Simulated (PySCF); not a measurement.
Precursor series Hf F-OH. Gas-phase values, no solvent. One relaxed conformer stands for each flexible species; it need not be the lowest.

Quantity: redistribution energy (mixed species minus the weighted end members), in kJ/mol.

Level 1: B3LYP-D3(BJ)/def2-TZVP // BP86-D3(BJ)/def2-SVP (PySCF)
Level 2: PBE-D3(BJ)/def2-TZVP // BP86-D3(BJ)/def2-SVP (PySCF)
Level 3: BP86/6-31G* (LANL2DZ on Hf) // BP86-D3(BJ)/def2-SVP (PySCF)
Level 4: frozen-core MP2/6-31G* (LANL2DZ on Hf) // BP86-D3(BJ)/def2-SVP (PySCF)

| species | level 2 | level 3 | level 4 |
|---|---|---|---|
| 2 of 4 F replaced by OH: [Hf(F)2(OH)2] | -11.54 | -13.67 | -13.21 |
| 3 of 4 F replaced by OH: [Hf(F)(OH)3] | -8.81 | -10.58 | -10.12 |
| 1 of 4 F replaced by OH: [Hf(F)3(OH)] | -8.38 | -9.63 | -9.60 |

Problem. What does level 1 give for each?

Solution. 
- 2 of 4 F replaced by OH: [Hf(F)2(OH)2]: -12.19
- 3 of 4 F replaced by OH: [Hf(F)(OH)3]: -9.18
- 1 of 4 F replaced by OH: [Hf(F)3(OH)]: -9.03
